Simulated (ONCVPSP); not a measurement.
Transferability test, ONCV potential for Lr (Z = 103)

```
Element                 : lawrencium
Generator               : ONCVPSP 4.0.1
Type                    : optimised norm-conserving Vanderbilt (ONCV)
Functional              : LDA (Perdew-Wang 92)
Relativity              : scalar-relativistic
Frozen core             : [Xe] 4f14 5d10
Valence charge          : 25
Reference configuration : 5f14 6s2 6p6 7s2 (charge +1)
Partial waves           : 6s+7s: rc 2.15 bohr, ncon 5, nbas 9, qcut 4.9 1/bohr, 3 projectors, debl 0.6 Ha; 6p: rc 1.14 bohr, ncon 4, nbas 8, qcut 4.2 1/bohr, 2 projectors, debl 2 Ha; d scattering state at 0.08 Ha: rc 2.30 bohr, ncon 4, nbas 8, qcut 3.6 1/bohr, 2 projectors, debl 2.2 Ha; 5f: rc 1.40 bohr, ncon 4, nbas 8, qcut 12.9 1/bohr, 2 projectors, debl 3 Ha
Local potential         : polynomial inside 1.14 bohr (lpopt 4, dvloc0 -1 Ha)
Core correction         : polynomial model core, fcfact 0.2
```

In the d channel the program set the typed energies aside and used 0.050, 2.250 Ha.

Energies are relative to the spin-unpolarised reference configuration 5f14 6s2 6p6 7s2; without spin polarisation the order of configurations can differ from experiment.

Q: Give the all-electron excitation energy and the error of the potential for: 5f14 6s2 6p6 7s2 7p1; 5f14 6s2 6p6 7s1; 5f14 6s2 6p6 7s0; 5f14 6s2 6p6 6d0.5 7s1.5 7p1.

A:

```
       valence configuration  charge  ΔE all-electron (eV)  error AE − PS (meV)
        5f14 6s2 6p6 7s2 7p1       0                -3.981                 +2.5
            5f14 6s2 6p6 7s1      +2                15.167                 -9.8
            5f14 6s2 6p6 7s0      +3                37.356                  -26
5f14 6s2 6p6 6d0.5 7s1.5 7p1       0                -2.165                 -2.3
```

Levels in the configuration 5f14 6s2 6p6 6d0.5 7s1.5 7p1:

```
level  all-electron (eV)  pseudo (eV)
   5f            -14.011      -14.040
   6s            -73.518      -73.558
   6p            -32.183      -32.173
   7s             -6.669       -6.672
   6d             -2.994       -2.990
   7p             -1.961       -1.961
```

Note: no bound ghost flagged; GHOST(+) flagged for p at 134.7 eV, s at 134.7 eV.

The ONCVPSP run behind this took 5.7 s of wall time on one thread (processor not recorded).
